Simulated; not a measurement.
The numbers below are computed, except where a source is named.
Th+, configuration [Rn] 6d1 7s2. Level of theory: Dirac Kohn-Sham, LDA (Slater exchange, Perdew-Zunger correlation), spin-unpolarised, spherical densities, finite nucleus; open shells fill j = l - 1/2 first; Fermi nuclear charge, rms radius 5.7848 fm (a radial shooting solver on a logarithmic mesh with Libxc functionals).

Radial electron density D(r) = 4 pi r^2 rho(r):

| r (bohr) | D(r) (e/bohr) |
|---|---|
| 0.0007645 | 14.09 |
| 0.0008972 | 17.56 |
| 0.001053 | 21.79 |
| 0.001236 | 26.88 |
| 0.001438 | 32.64 |
| 0.001688 | 39.76 |
| 0.001981 | 48.05 |
| 0.002324 | 57.53 |
| 0.002706 | 67.57 |
| 0.003176 | 79.07 |
| 0.003727 | 91.19 |
| 0.004338 | 102.8 |
| 0.005091 | 114.5 |
| 0.005974 | 124.7 |
| 0.007011 | 132.5 |
| 0.008162 | 136.9 |
| 0.009578 | 137.8 |
| 0.01124 | 135.2 |
| 0.01319 | 130.0 |
| 0.01536 | 124.7 |
| 0.01802 | 121.4 |
| 0.02115 | 123.1 |
| 0.02482 | 131.6 |
| 0.02889 | 145.0 |
| 0.0339 | 160.5 |
| 0.03978 | 171.4 |
| 0.04632 | 172.3 |
| 0.05435 | 162.6 |
| 0.06378 | 148.1 |
| 0.07485 | 139.5 |
| 0.08714 | 143.9 |
| 0.1023 | 158.0 |
| 0.12 | 167.2 |
| 0.1408 | 157.3 |
| 0.1639 | 132.0 |
| 0.1924 | 107.2 |
| 0.2258 | 102.0 |
| 0.2628 | 112.4 |
| 0.3084 | 118.7 |
| 0.3619 | 104.7 |
| 0.4247 | 76.51 |
| 0.4945 | 53.06 |
| 0.5803 | 40.82 |
| 0.6809 | 36.39 |
| 0.7991 | 31.29 |
| 0.9303 | 23.94 |
| 1.092 | 16.58 |
| 1.281 | 11.86 |
| 1.503 | 9.146 |
| 1.75 | 7.075 |
| 2.054 | 4.946 |
| 2.41 | 3.194 |
| 2.806 | 2.104 |
| 3.293 | 1.421 |
| 3.864 | 0.9441 |
| 4.535 | 0.5496 |
| 5.279 | 0.2676 |
| 6.195 | 0.09526 |
| 7.27 | 0.02443 |
| 8.531 | 0.004322 |
| 9.932 | 0.0005671 |

D(r) has 4 maxima, at r = 0.00920, 0.0434, 0.121, 0.301 bohr, and minima at 0.0186, 0.0767, 0.215 bohr, inside which lie 2.06, 10.92, 30.06 electrons.

The calculation behind this took 0.21 s (wall time) on one thread (processor not recorded).
